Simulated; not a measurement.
Process, species as SMILES: CCCCF -> CCC[CH]F + H atom (the C-H bond at the site shown breaks; other sites are not compared here)
Geometries: B3LYP-D3(BJ)/def2-TZVP minima from the program, one conformer each, not searched for the lowest.

Wanted: bond dissociation energy (electronic energy difference), in kcal/mol. Correlated levels leave the core frozen unless marked. UHF or UKS for open shells. Spin-orbit coupling is left out. Non-relativistic. CBS(X,Y): correlation extrapolated as X^-3; Hartree-Fock from the larger set. The bracket is a focal-point correction in the basis named.

RI-MP2/CBS(cc-pVTZ,cc-pVQZ)+[CCSD(T)-MP2]/cc-pVTZ gives 107.7 kcal/mol.

Question: Another calculation gave 100.3 kcal/mol. Which level was it?
A) B2GP-PLYP/def2-TZVPD
B) r2SCAN/def2-TZVPD
C) SVWN5/def2-TZVPD

Answer: B, r2SCAN/def2-TZVPD. The others give 104.0 (B2GP-PLYP), 111.9 (SVWN5) kcal/mol.
